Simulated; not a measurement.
The cluster BiC8⁺, relaxed as a singlet with RKS PBE-D4/def2-SVP, starting from the GFN1-xTB geometry. Force threshold 0.02 eV/Å.

In the def2 sets Bi takes a core potential; there is no spin–orbit coupling. The restricted singlet is unstable towards broken spin symmetry at other levels; at PBE-D4/def2-SVP this wasn't settled. The structure comes from a short search, and lower isomers may exist.

Start:

```
atom    x (Å)    y (Å)    z (Å)
 Bi1   1.1962   0.1141   5.6433
  C2   0.5159   0.0612   2.4276
  C3  -1.0823  -0.1269  -5.0872
  C4  -0.0179   0.0027  -0.0785
  C5  -0.2817  -0.0252  -1.3290
  C6   0.7798   0.0844   3.6741
  C7   0.2487   0.0325   1.1723
  C8  -0.5461  -0.0555  -2.5798
  C9  -0.8127  -0.0872  -3.8427
```

(1) Estimate the energy that the relaxation releases and the steps that it takes.

(2) Does the start keep its bonding and symmetry?

(3) Predict the relaxed structure.

## Answers

(1) 11.6 kJ/mol, in 4 steps; 4 s on 4 threads of Arm Neoverse V2 on a shared host. No frequencies were taken in this run, so the end may be a saddle point.

(2) By distances, no bond broke or formed. The bond that changes most is C3–C9, from 1.27 to 1.32 Å (atoms count from 1). Point group C∞v at the start, C∞v at the end, both within 0.05 Å.

(3) 
```xyz
9

Bi    1.210    0.124    5.706
C     0.519    0.056    2.449
C    -1.097   -0.123   -5.163
C    -0.017    0.003   -0.081
C    -0.284   -0.027   -1.339
C     0.790    0.083    3.720
C     0.251    0.030    1.187
C    -0.552   -0.057   -2.606
C    -0.821   -0.088   -3.873
```
Bond lengths: 7 × C–C 1.29 to 1.32 Å; 1 × Bi–C 2.03 Å.
